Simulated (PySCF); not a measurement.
The PySCF input:
```python
from pyscf import gto, scf, dft

mol = gto.M(
    atom='''
B    -0.824500    0.108500   -0.017900
N     0.820900   -0.110000    0.018300
H    -1.225800   -0.630900   -0.859700
H    -0.985700    1.257400   -0.288300
H    -1.207600   -0.172300    1.073800
H     1.018100   -1.066800    0.287500
H     1.215800    0.535400    0.692800
H     1.188900    0.078800   -0.906600
''',
    basis='def2-sv(p)',
    charge=0,
    spin=0,
    verbose=3,
)

mf = dft.RKS(mol)
mf.xc = 'camb3lyp'
mf.kernel()
mf.analyze()
```

### Question
Predict the HOMO energy from CAMB3LYP/def2-SV(P) (PySCF).

### Answer
-9.16 eV

### Question
What is the computed number of basis functions (CAMB3LYP/def2-SV(P))?

### Answer
40
